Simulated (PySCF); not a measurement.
NMR parameters of (Me2In-mu-CCH)2

(Me2In-mu-CCH)2, C8H14In2, point group C1.

Geometry:
```tsv
atom	x (Å)	y (Å)	z (Å)
In1	-0.939	1.257	0.449
C2	-1.297	1.161	2.570
C3	-1.458	2.473	-1.250
C4	-1.368	-0.931	-0.292
C5	-2.425	-1.537	-0.457
In6	0.927	-1.263	-0.455
C7	1.415	-2.464	1.264
C8	1.335	-1.210	-2.569
C9	1.361	0.930	0.251
C10	2.375	1.602	0.422
H11	-0.863	0.229	2.958
H12	-0.822	2.014	3.075
H13	-2.375	1.171	2.782
H14	-1.086	3.499	-1.118
H15	-0.999	2.037	-2.148
H16	-2.549	2.500	-1.380
H17	-3.351	-2.067	-0.604
H18	1.034	-1.964	2.165
H19	2.504	-2.584	1.354
H20	0.950	-3.457	1.181
H21	2.416	-1.120	-2.748
H22	0.826	-0.340	-3.006
H23	0.965	-2.123	-3.057
H24	3.266	2.189	0.575
```

GIAO calculations in PySCF 2.14 on the PBE0-D3(BJ)/def2-SVP structure: isolated species, scalar relativity only through the core potential, equivalent atoms averaged; basis pcSseg-1 (def2-TZVP on In).

Question: Give the isotropic shieldings (ppm) with B3LYP, PBE0.

Answer: 
| atoms | environment | B3LYP | PBE0 |
| --- | --- | --- | --- |
| C5/C10 | carbon bonded to C, H | 53.3 | 55.7 |
| C4/C9 | carbon bonded to C, 2 In | 80.7 | 85.7 |
| C2/C3/C7/C8 | carbon bonded to In, 3 H | 182.9 | 189.0 |
| H17/H24 | hydrogen on a carbon bonded to C | 28.84 | 28.64 |
| H11/H12/H13/H14/H15/H16/H18/H19/H20/H21/H22/H23 | hydrogen on a carbon bonded to In | 31.14 | 31.07 |
| HOMO–LUMO gap (eV) | – | 5.73 | 6.16 |

Question: And the chemical shifts, against references computed in the same way?

Answer: 
```tsv
atoms	nucleus, reference	B3LYP	PBE0
C5/C10	$^{13}$C, TMS	126.0	128.7
C4/C9	$^{13}$C, TMS	98.6	98.7
C2/C3/C7/C8	$^{13}$C, TMS	-3.7	-4.6
H17/H24	$^{1}$H, TMS	2.54	2.63
H11/H12/H13/H14/H15/H16/H18/H19/H20/H21/H22/H23	$^{1}$H, TMS	0.25	0.20
```

Question: Which part of the shielding of C5/C10 depends on the functional?

Answer: Diamagnetic: B3LYP 260, PBE0 260 ppm; paramagnetic: B3LYP -206, PBE0 -204 ppm.

In is described by an effective core potential, so it has no shielding of its own here; spin–orbit effects on the atoms bonded to it, which can be large, are absent, and the values of these neighbours are rough.

Wall-clock times with 24 atoms in the input: B3LYP/pcSseg-1 In:def2-TZVP NMR shielding, 31 s; PBE0/pcSseg-1 In:def2-TZVP NMR shielding, 44 s. They ran on 2 threads of AMD EPYC 9R45. Each time covers all that its run computed. The hosts were shared, so the times are rough.
